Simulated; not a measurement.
Reactions of CH$_{4}$BFO (`CB(O)F`).

Gas-phase electronic energies from the program, PBE0-D4/def2-TZVP geometries. CCSD(T)/CBS adds triple-zeta CCSD(T) − MP2 to the extrapolated MP2 energy (def2 sets, frozen cores). This one scheme is used for every species. Functionals use def2-TZVPP. No spin–orbit coupling; open shells (•) take unrestricted orbitals. For Br, Se outer-core shells are correlated without core-valence functions, which leaves a few kJ/mol of doubt a bond. Scalar relativity is left out up to krypton. Each species was taken in one conformer, which may not be the lowest.

```json
{"reaction": "`CB(O)F` + HBr → `CB(O)Br` + H–F", "ωB97X-V (kJ/mol)": "67", "MP2/CBS(def2) (kJ/mol)": "48", "CCSD(T)/CBS(def2) (kJ/mol)": "57"}
{"reaction": "`CB(O)F` + `[CH3]`• → `CB([O])F`• + CH₄", "ωB97X-V (kJ/mol)": "31", "MP2/CBS(def2) (kJ/mol)": "72", "CCSD(T)/CBS(def2) (kJ/mol)": "48"}
{"reaction": "`CB(O)F` + H₂O → `OB(O)F` + CH₄", "ωB97X-V (kJ/mol)": "-119", "MP2/CBS(def2) (kJ/mol)": "-116", "CCSD(T)/CBS(def2) (kJ/mol)": "-116"}
{"reaction": "`CB(O)F` + H₂S → `CB(O)S` + H–F", "ωB97X-V (kJ/mol)": "88", "MP2/CBS(def2) (kJ/mol)": "73", "CCSD(T)/CBS(def2) (kJ/mol)": "80"}
{"reaction": "`CB(O)F` + `O[Si](F)(F)CCl` → `CB(F)CCl` + `O[Si](O)(F)F`", "ωB97X-V (kJ/mol)": "30", "MP2/CBS(def2) (kJ/mol)": "26", "CCSD(T)/CBS(def2) (kJ/mol)": "26"}
{"reaction": "`CB(O)F` + `BCB(C)O` → `BCB(O)F` + `CB(C)O`", "ωB97X-V (kJ/mol)": "9", "MP2/CBS(def2) (kJ/mol)": "10", "CCSD(T)/CBS(def2) (kJ/mol)": "9"}
{"reaction": "`CB(O)F` + `C[Si](F)(F)Cl` → `CC[Si](F)(F)Cl` + `OBF`", "ωB97X-V (kJ/mol)": "63", "MP2/CBS(def2) (kJ/mol)": "63", "CCSD(T)/CBS(def2) (kJ/mol)": "63"}
{"reaction": "`CB(O)F` + `[SiH3][SeH]` → `C[Se][SiH3]` + `OBF`", "ωB97X-V (kJ/mol)": "60", "MP2/CBS(def2) (kJ/mol)": "54", "CCSD(T)/CBS(def2) (kJ/mol)": "57"}
{"reaction": "`CB(O)F` + `F[C](F)F`• → `CB([O])F`• + `FC(F)F`", "ωB97X-V (kJ/mol)": "35", "MP2/CBS(def2) (kJ/mol)": "68", "CCSD(T)/CBS(def2) (kJ/mol)": "41"}
{"reaction": "`CB(O)F` + NH₃ → `NB(O)F` + CH₄", "ωB97X-V (kJ/mol)": "-87", "MP2/CBS(def2) (kJ/mol)": "-88", "CCSD(T)/CBS(def2) (kJ/mol)": "-87"}
```

Largest T1 diagnostic: 0.018, for `CB([O])F`•.

Wall times of runs on species here (2 to 13 atoms): PBE0-D4/def2-TZVPP single point (26 runs), 0.15 to 7 s each; wB97X-V/def2-TZVPP single point (26 runs), 0.4 to 25 s each; PBE0-D4/def2-TZVP relaxation (26 runs), 0.6 s to 1.8 min each; CCSD(T)/def2-TZVPP single point (26 runs), 0.25 s to 6.2 min each; PBE0-D4/def2-TZVP vibrational analysis (25 runs), 0.8 s to 4 min each. They ran on 2 to 4 threads of various AMD EPYC, Arm Neoverse and Intel Xeon processors (where recorded). Some hosts were shared, and the program was a development build.
